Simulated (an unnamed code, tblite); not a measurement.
Removing and adding an electron: TiMe3 (C₃H₉Ti). Total charge 0; doublet. Geometry: PBE-D4/def2-SVP. The unnamed code, gas phase; energy differences of separate SCF runs; the oxidised species is a singlet (the triplet lies 1.83 eV higher at PBE0-D4/def2-TZVP); the reduced species is a triplet (the singlet lies 0.06 eV higher at PBE0-D4/def2-TZVPD).

```tsv
atom	x (Å)	y (Å)	z (Å)
Ti1	0.1474	0.3544	0.2272
C2	-0.2140	1.1465	-1.6552
H3	-1.2876	1.0938	-1.9367
H4	0.3984	0.6608	-2.4449
H5	0.0810	2.2234	-1.5949
C6	1.7507	-0.9555	0.3501
H7	1.4873	-1.9026	0.8680
H8	2.5293	-0.4289	0.9557
H9	2.1824	-1.1883	-0.6469
C10	-1.5387	-0.1952	1.3028
H11	-1.4417	-1.2073	1.7513
H12	-2.4654	-0.1504	0.6914
H13	-1.6288	0.5494	2.1320
```

The xTB rows come from tblite. No other spin state of charge 0 was run. The order of the spin states hangs on the level: the singlet lies 0.21 eV below the triplet at PBE-D4/def2-TZVPD, but 0.06 eV above it at PBE0-D4/def2-TZVPD. The singlet is doubtful at PBE0-D4/def2-TZVPD (restricted singlet with a triplet 0.06 eV lower at the same geometry).

**Question.** Estimate orbital energies and vertical ionisation energies and electron affinities at: GFN1-xTB; GFN2-xTB; PBE-D4/def2-TZVP; PBE-D4/def2-TZVPD; PBE0-D4/def2-TZVP; PBE0-D4/def2-TZVPD; BHLYP-D4/def2-TZVP; BHLYP-D4/def2-TZVPD.

**Answer.** 
```tsv
level	−HOMO (eV)	vertical IE (eV)	−LUMO (eV)	vertical EA (eV)	HOMO–LUMO gap (eV)	IE − EA (eV)	remarks
GFN1-xTB	–	12.33	–	6.46	–	5.87	–
GFN2-xTB	–	10.43	–	–	–	–	–
PBE-D4/def2-TZVP	3.92	6.83	2.69	–	1.22	–	–
PBE-D4/def2-TZVPD	3.95	–	2.73	0.05	1.22	–	HOMO above zero (-1 triplet)
PBE0-D4/def2-TZVP	5.56	7.15	1.18	–	4.39	–	–
PBE0-D4/def2-TZVPD	5.57	–	1.20	0.06	4.37	–	HOMO above zero (-1 triplet)
BHLYP-D4/def2-TZVP	7.29	7.50	-0.25	–	7.54	–	–
BHLYP-D4/def2-TZVPD	7.29	–	0.00	-0.02	7.29	–	HOMO above zero (-1 triplet)
```

Relaxing the oxidised species (PBE-D4/def2-SVP) changes its energy by -0.15 eV at PBE-D4/def2-TZVP, so the adiabatic ionisation energy to this nearest minimum is 6.68 eV. At PBE0-D4/def2-TZVP it is 6.94 eV.     A HOMO above zero means that the electron is unbound at that level or that self-interaction error raises the level; the energy of removing that electron tells which. HOMO and LUMO are the levels of the spin that leaves or enters (xTB has no such levels and no spin-polarisation term). Other spin states of the ions may lie lower, which would lower the ionisation energy or raise the affinity. Raw xTB energy differences between charge states are shifted by several eV; the methods need an empirical correction for them. A negative affinity means that the extra electron isn't bound; its size then hangs on the basis.

Wall-clock times with 13 atoms in the input: PBE-D4/def2-TZVP single point in the unnamed code (3 runs), 1.9 to 3.8 s each on 4 threads; PBE0-D4/def2-TZVP single point in the unnamed code (2 runs), 2.6 to 8 s each on 4 threads; BHLYP-D4/def2-TZVP single point in the unnamed code (2 runs), 3.6 to 14 s each on 4 threads; PBE-D4/def2-TZVPD single point in the unnamed code (2 runs), 5.5 to 14 s each on 4 threads; PBE0-D4/def2-TZVPD single point in the unnamed code (2 runs), 11 to 27 s each on 4 threads; BHLYP-D4/def2-TZVPD single point in the unnamed code (2 runs), 21 to 51 s each on 4 threads. They ran on Arm Neoverse V1. Each time covers all that its run computed. The hosts were shared with other jobs. The unnamed code was a development build.
